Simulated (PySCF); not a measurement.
## Whose spectrum? (non-ionic photoacid generator)

All values: TDDFT CAM-B3LYP/6-31G*, gas phase, PySCF SCF with an in-house response code, fitting set def2-universal-JFIT up to Ne and JKFIT beyond, grid level 1 (kernel 0), vertical, one conformer each, geometries GFN2-xTB; core orbitals frozen in the response, virtual orbitals above 1.5 Eh left out. The lowest 6 singlets were sought, and the brightest is taken among them. The runs took 2 to 20 CPU minutes each on shared server CPUs.

One system has its HOMO at -10.02 eV, its LUMO at -1.85 eV and these singlet states:

```tsv
state	eV	f
S1	5.31	0.438
S2	6.13	0.003
S3	6.14	0.026
S4	6.35	0.028
S5	6.71	0.012
S6	6.73	0.007
```

**Question.** Which is it?
A. O=S(=O)(c1c(F)c(F)c(F)c(F)c1F)S(=O)(=O)c1c(F)c(F)c(F)c(F)c1F (C12F10O4S2)
B. Cc1ccc(S(=O)(=O)S(=O)(=O)c2ccc(C)cc2)cc1 (C14H14O4S2)
C. O=S(=O)(c1ccccc1)S(=O)(=O)c1ccccc1 (C12H10O4S2)
D. O=S(=O)(C(F)(F)C(F)(F)C(F)(F)C(F)(F)F)S(=O)(=O)C(F)(F)C(F)(F)C(F)(F)C(F)(F)F (C8F18O4S2)
E. O=S(=O)(C1CCCCC1)S(=O)(=O)C1CCCCC1 (C12H22O4S2)

**Answer.** D.

**Question.** How do the candidates compare?

**Answer.** 
```json
{"system": "Cc1ccc(S(=O)(=O)S(=O)(=O)c2ccc(C)cc2)cc1", "HOMO / eV": "-8.63", "LUMO / eV": "-0.63", "S1 / eV": "5.29", "f(S1)": "0.552", "brightest state sought / eV": "5.29"}
{"system": "O=S(=O)(C(F)(F)C(F)(F)C(F)(F)C(F)(F)F)S(=O)(=O)C(F)(F)C(F)(F)C(F)(F)C(F)(F)F", "HOMO / eV": "-10.02", "LUMO / eV": "-1.85", "S1 / eV": "5.31", "f(S1)": "0.438", "brightest state sought / eV": "5.31"}
{"system": "O=S(=O)(C1CCCCC1)S(=O)(=O)C1CCCCC1", "HOMO / eV": "-8.63", "LUMO / eV": "0.02", "S1 / eV": "5.57", "f(S1)": "0.398", "brightest state sought / eV": "5.57"}
{"system": "O=S(=O)(c1c(F)c(F)c(F)c(F)c1F)S(=O)(=O)c1c(F)c(F)c(F)c(F)c1F", "HOMO / eV": "-9.12", "LUMO / eV": "-1.52", "S1 / eV": "4.88", "f(S1)": "0.021", "brightest state sought / eV": "5.41"}
{"system": "O=S(=O)(c1ccccc1)S(=O)(=O)c1ccccc1", "HOMO / eV": "-8.92", "LUMO / eV": "-0.77", "S1 / eV": "5.30", "f(S1)": "0.280", "brightest state sought / eV": "5.79"}
```

Hardware used for the timed run behind this: 2 threads of Arm Neoverse N1. The host was shared with other jobs.
